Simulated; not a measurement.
Consider the substitution at a C–Ge bond: `F[SiH2][CH2][GeH3]` + H₂Te → `F[SiH2]C[TeH]` + GeH₄.

Gas-phase electronic energies from the program, PBE0-D4/def2-TZVP geometries. CCSD(T)/CBS adds triple-zeta CCSD(T) − MP2 to the extrapolated MP2 energy (def2 sets, frozen cores). Functionals use def2-TZVPP. B3LYP here is the variant with VWN-RPA as its local correlation; programs differ in this. def2 core potentials past Kr. For Ge, Te outer-core shells are correlated without core-valence functions, which leaves a few kJ/mol of doubt a bond. Scalar relativity is left out up to krypton. Each species was taken in one conformer, which may not be the lowest.

| level | ΔE (kJ/mol) | difference from CCSD(T)/CBS |
| --- | --- | --- |
| PBE-D4 | 22.8 | -1.3 |
| r2SCAN-D4 | 26.1 | 2.0 |
| PBE0-D4 | 26.1 | 2.0 |
| B3LYP-D4 | 22.8 | -1.3 |
| ωB97X-V | 27.5 | 3.4 |
| ωB97M-V | 27.3 | 3.2 |
| B2PLYP | 25.9 | 1.8 |
| PBE | 24.5 | 0.4 |
| r2SCAN | 26.3 | 2.2 |
| PBE0 | 27.6 | 3.5 |
| B3LYP | 26.0 | 1.9 |
| HF/def2-TZVPP | 31.4 | 7.3 |
| MP2/def2-TZVPP | 26.1 | 2.0 |
| SCS-MP2/def2-TZVPP | 25.7 | 1.6 |
| CCSD/def2-TZVPP | 30.4 | 6.3 |
| CCSD(T)/def2-TZVPP | 28.5 | 4.4 |
| HF/def2-QZVPP | 30.2 | 6.1 |
| MP2/def2-QZVPP | 23.2 | -0.9 |
| SCS-MP2/def2-QZVPP | 23.1 | -1.0 |
| HF/CBS(def2) | 30.0 | 5.9 |
| MP2/CBS(def2) | 21.8 | -2.3 |
| CCSD/CBS(def2) | 26.1 | 2.0 |
| CCSD(T)/CBS | 24.1 | 0 |

Largest T1 diagnostic among the species: 0.012.

From PBE to PBE0 (25 % exact exchange), in def2-TZVPP and without D4, ΔE moves by +3.1 kJ/mol. The D4 term adds −3.2 kJ/mol with B3LYP and −1.5 kJ/mol with PBE0; it sums over pairs of atoms, weighted by their polarisabilities, and B3LYP, whose exchange is more repulsive, gets the larger term.

CCSD(T)/CBS has its own doubt, a few kJ/mol and more with outer-core shells, so smaller differences from it don't rank the levels.

Wall-clock times of runs on species here (3 to 11 atoms): PBE-D4/def2-TZVPP single point (4 runs), 0.3 to 2.5 s each; r2SCAN-D4/def2-TZVPP single point (4 runs), 0.6 to 4 s each; PBE0-D4/def2-TZVP relaxation (4 runs), 1.4 to 23 s each; CCSD(T)/def2-TZVPP single point (4 runs), 0.75 s to 2 min each. They ran on 2 to 4 threads of Arm Neoverse V2 (where recorded). Some hosts were shared, so the times are rough. The program was a development build.
